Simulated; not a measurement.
Gas-phase electronic energies from the program, PBE0-D4/def2-TZVP geometries. CBS: MP2 limit from def2 TZ/QZ plus the TZ coupled-cluster correction, frozen cores. DFT in def2-TZVPP. B3LYP here is the variant with VWN-RPA as its local correlation; programs differ in this. HSE06 is defined as in plane-wave codes. Elements past krypton have def2 core potentials. For Br, In outer-core shells are correlated without core-valence functions, which leaves a few kJ/mol of doubt a bond. Scalar relativity is left out up to krypton. One conformer a species, not always the lowest.

Consider the substitution at a C–B bond: `COB(C)Br` + `[NH2][In]([F])[F]` → `C[NH][In]([F])[F]` + `COBBr`.

`COB(C)Br`:

```xyz
11

C     0.798    1.781   -0.236
O     0.603    0.385   -0.342
B    -0.379   -0.348    0.190
C    -0.434   -1.890   -0.025
Br   -1.786    0.491    1.264
H     0.887    2.189   -1.243
H    -0.029    2.264    0.287
H     1.728    1.961    0.305
H     0.384   -2.241   -0.656
H    -1.385   -2.182   -0.480
H    -0.387   -2.410    0.936
```

`[NH2][In]([F])[F]`:

```xyz
6

N    -0.903    0.475    0.681
In    0.453   -0.339   -0.540
F     1.316    0.609   -1.990
F     0.904   -2.220   -0.560
H    -0.778    1.467    0.836
H    -0.991    0.008    1.573
```

`C[NH][In]([F])[F]`:

Z-matrix (Å, degrees):
```
C
N 1 1.453
H 1 1.095 2 109.8
H 1 1.091 2 110.1 3 117.6
H 1 1.096 2 114.1 3 -121.3
In 2 1.990 1 123.3 3 -153.7
H 2 1.009 1 112.9 3 61.2
F 6 1.936 2 125.2 1 -166.1
F 6 1.938 2 122.3 1 22.3
```

`COBBr`:

Z-matrix (Å, degrees):
```
C
O 1 1.418
H 1 1.091 2 108.6
H 1 1.093 2 111.4 3 120.8
H 1 1.091 2 108.5 3 -118.4
B 2 1.331 1 121.9 3 -120.3
Br 6 1.919 2 118.2 1 180.0
H 6 1.195 2 123.2 1 -0.0
```

Is it downhill or uphill in electronic energy at CCSD(T)/CBS, and by how much? (An estimate is asked.)

The program gave: Uphill: ΔE = +101.2 kJ/mol.

What do these levels give: revPBE-D4, B3LYP-D4, r2SCAN0-D4, HSE06-D4, ωB97M-V, BLYP, B3LYP, MP2/def2-SVP, MP2/def2-TZVPP, CCSD/def2-TZVPP, SCS-MP2/def2-QZVPP, CCSD/CBS(def2)? (Best estimate.)

Computed: revPBE-D4 100.0, B3LYP-D4 98.1, r2SCAN0-D4 106.0, HSE06-D4 102.5, ωB97M-V 103.3, BLYP 91.9, B3LYP 94.7, MP2/def2-SVP 92.9, MP2/def2-TZVPP 103.5, CCSD/def2-TZVPP 98.3, SCS-MP2/def2-QZVPP 97.5, CCSD/CBS(def2) 100.2 kJ/mol.

Largest T1 diagnostic among the species: 0.016.

The D4 term adds +3.4 kJ/mol with B3LYP and +1.8 kJ/mol with PBE0; it sums over pairs of atoms, weighted by their polarisabilities, and B3LYP, whose exchange is more repulsive, gets the larger term. In def2-TZVPP, CCSD(T) changes the Hartree–Fock value by +8.5 kJ/mol (the triples alone add +1.0 kJ/mol) and MP2 changes it by +12.7 kJ/mol. At CCSD(T), def2-SVP lies −14.5 kJ/mol from the extrapolated value and def2-TZVPP −2.0 kJ/mol.

Wall times of runs on species here (6 to 11 atoms): revPBE-D4/def2-TZVPP single point (4 runs), 1 to 3.7 s each; PBE0-D4/def2-TZVPP single point (4 runs), 1.4 to 5.5 s each; HSE06-D4/def2-TZVPP single point (2 runs), 2.3 to 6 s each; B97M-V/def2-TZVPP single point (4 runs), 3.9 to 19 s each; PBE0-D4/def2-TZVP relaxation (4 runs), 11 to 38 s each; CCSD(T)/def2-TZVPP single point (4 runs), 37 s to 7.8 min each. They ran on 2 to 4 threads of Arm Neoverse V2 (where recorded). Some hosts were shared with other jobs. The program was a development build.
